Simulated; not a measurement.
Two members of one family (Series AlX3), computed with an electronic-structure code in the gas phase. Binding counts from free atoms in the multiplicity of their measured ground term, without zero-point energy. The structures are stationary points that may keep the symmetry of their start.

First: Al(OMe)3 (singlet, charge 0, PBE0-D4/def2-SVP geometry).

```xyz
16

Al   -0.001    0.002   -0.001
O    -0.419    1.530   -0.577
C    -1.101    2.650   -0.119
H    -1.454    2.545    0.923
H    -1.986    2.855   -0.750
H    -0.455    3.545   -0.164
O     0.872   -1.058   -0.979
C     1.419   -1.073   -2.253
H     1.243   -0.135   -2.811
H     0.996   -1.901   -2.852
H     2.512   -1.232   -2.208
O    -0.455   -0.466    1.554
C    -0.318   -1.577    2.374
H    -1.308   -1.957    2.684
H     0.235   -1.317    3.295
H     0.220   -2.410    1.885
```

| level | HOMO (eV) | LUMO (eV) | gap (eV) | binding per atom (eV) |
| --- | --- | --- | --- | --- |
| PBE-D4/def2-SVP | -6.09 | -0.85 | 5.24 | 4.17 |
| PBE-D4/def2-TZVP | -6.33 | -1.10 | 5.23 | 4.14 |
| B3LYP-D4/6-31G | -7.25 | -0.35 | 6.90 | 3.87 |
| B3LYP-D4/def2-TZVP | -7.63 | -0.50 | 7.14 | 4.07 |
| PBE0-D4/def2-SVP | -7.69 | 0.05 | 7.74 | 4.09 |

Second: Al(CH2SiH3)3 (singlet, charge 0, PBE0-D4/def2-SVP geometry).

```xyz
22

Al   -0.0592    0.3472    0.0106
C     0.9036    0.4439   -1.6894
Si    1.5223   -1.2154   -2.3046
H     0.2245    0.8468   -2.4626
H     1.7645    1.1297   -1.6070
H     2.4390   -1.8423   -1.2993
H     0.3692   -2.1525   -2.5035
H     2.2632   -1.1193   -3.6018
C    -1.8753   -0.3771    0.0412
Si   -3.2179    0.9068   -0.1985
H    -1.9817   -1.1330   -0.7576
H    -2.0559   -0.8806    1.0075
H    -3.1416    1.9495    0.8756
H    -3.0382    1.6090   -1.5115
H    -4.5983    0.3295   -0.1763
C     0.7878    0.9230    1.6753
Si    1.8383   -0.4004    2.4883
H     1.4361    1.7965    1.4879
H     0.0087    1.2283    2.3970
H     1.0200   -1.6297    2.7462
H     2.9669   -0.7987    1.5881
H     2.4241    0.0386    3.7944
```

Problem. What does the change do? Estimate second minus first.

Solution. 
| level | Δ HOMO (eV) | Δ LUMO (eV) | Δ gap (eV) | Δ binding per atom (eV) |
| --- | --- | --- | --- | --- |
| PBE-D4/def2-SVP | -0.46 | -0.88 | -0.41 | -0.69 |
| PBE-D4/def2-TZVP | -0.27 | -0.69 | -0.42 | -0.67 |
| B3LYP-D4/6-31G | -0.14 | -0.63 | -0.49 | -0.57 |
| B3LYP-D4/def2-TZVP | 0.05 | -0.71 | -0.76 | -0.59 |
| PBE0-D4/def2-SVP | -0.11 | -1.03 | -0.92 | -0.62 |

Time and hardware: 15 timed runs behind this (inputs of 16 to 22 atoms) needed 1.8 to 45 s of wall time each (median 3.9 s), on 2 to 4 threads of AMD EPYC 7R13 or Arm Neoverse V2, plus one NVIDIA H100 GPU for 3 of the runs. Of these: B3LYP-D4/6-31G single point (2 runs), 1.8 to 2.5 s each on 2 to 4 threads; PBE-D4/def2-TZVP single point (2 runs), 1.8 to 5.5 s each on 2 to 4 threads, plus one NVIDIA H100 GPU for one of the runs; PBE0-D4/def2-TZVP single point (2 runs), 3.9 to 12 s each on 2 to 4 threads, plus one NVIDIA H100 GPU for one of the runs; PBE0-D4/def2-SVP relaxation (2 runs), 25 to 45 s each on 2 to 4 threads. This isn't a like-for-like benchmark. The hosts and some GPUs were shared, and the program was a development build.
